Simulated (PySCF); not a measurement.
## What each rung costs, and what it gives

Saddle point of CH$_{5}$BF$_{2}$O, closed shell (BHF₂ ([F][BH][F]) + CH₄O ([CH3][OH]) → CH₃BF₂O ([CH3][O][B]([F])[F]) + H₂; bonds formed: H2–H5; dative contacts that become bonds: B1–O6; bonds broken: B1–H2, H5–O6), PBE0-D4/def2-TZVP structure:

```xyz
10
angstrom
B -0.7108 0.0516 -0.9882
H 0.3568 -0.1643 -1.8649
F -1.5396 0.9380 -1.5483
F -1.2122 -1.1418 -0.6260
H 0.7266 0.2635 -0.9860
O 0.2085 0.6871 0.0553
C 0.4892 -0.0292 1.2566
H -0.3894 -0.0067 1.9009
H 1.3197 0.4713 1.7519
H 0.7512 -1.0695 1.0488
```

Barriers are electronic and count from the start structure reached by relaxing down the imaginary mode.

PySCF 2.14 with density fitting (its default auxiliary sets; JK sets also for MP2 and CCSD(T)); basis: as named in each row; cores frozen in the correlated methods. B3LYP uses VWN-RPA correlation. Extrapolation: Hartree–Fock as exp(−7.88 √X), correlation as X^−2.97.

Times are rough, for one single point on 4 threads of a shared host (AMD EPYC).

The estimate by CCSD(T) at an estimated basis limit (MP2 extrapolated from triple and quadruple zeta, plus CCSD(T) − MP2 in triple zeta) is 129.8 kJ/mol.

```json
{"method": "HF", "basis": "STO-3G", "time (s)": "2", "barrier (kJ/mol)": "280.2", "method less estimate": "150.4"}
{"method": "B3LYP-D4", "basis": "6-31G", "time (s)": "8", "barrier (kJ/mol)": "157.9", "method less estimate": "28.1"}
{"method": "PBE0-D4", "basis": "def2-SVP", "time (s)": "9", "barrier (kJ/mol)": "104.2", "method less estimate": "-25.6"}
{"method": "MP2", "basis": "def2-QZVPP", "time (s)": "10", "barrier (kJ/mol)": "124.4", "method less estimate": "-5.4"}
{"method": "PBE-D4", "basis": "def2-SVP", "time (s)": "12", "barrier (kJ/mol)": "85.7", "method less estimate": "-44.1"}
{"method": "B3LYP-D4", "basis": "def2-TZVPP", "time (s)": "25", "barrier (kJ/mol)": "121.9", "method less estimate": "-7.9"}
{"method": "PBE0-D4", "basis": "def2-TZVPP", "time (s)": "26", "barrier (kJ/mol)": "112.2", "method less estimate": "-17.6"}
{"method": "BHLYP-D4", "basis": "def2-TZVPP", "time (s)": "31", "barrier (kJ/mol)": "140.0", "method less estimate": "10.2"}
{"method": "SPW92", "basis": "def2-TZVPP", "time (s)": "33", "barrier (kJ/mol)": "81.2", "method less estimate": "-48.6"}
{"method": "PBE-D4", "basis": "def2-TZVPP", "time (s)": "51", "barrier (kJ/mol)": "97.5", "method less estimate": "-32.4"}
{"method": "r2SCAN-D4", "basis": "def2-TZVPP", "time (s)": "91", "barrier (kJ/mol)": "107.7", "method less estimate": "-22.1"}
{"method": "CCSD(T)", "basis": "def2-SVP", "time (s)": "100", "barrier (kJ/mol)": "128.0", "method less estimate": "-1.8"}
{"method": "wB97M-V", "basis": "def2-TZVPP", "time (s)": "460", "barrier (kJ/mol)": "124.4", "method less estimate": "-5.4"}
{"method": "CCSD(T)", "basis": "def2-TZVPP", "time (s)": "1300", "barrier (kJ/mol)": "130.2", "method less estimate": "0.3"}
```

All methods are single points on the PBE0-D4 structures.

No T1 diagnostic of these runs exceeds 0.013.

The step is the kind of ligand exchange by which a precursor binds to a hydroxyl group, or is hydrolysed, in atomic layer deposition of oxides.

Labels in which every atom is bracketed show which atoms are joined, not bond orders.
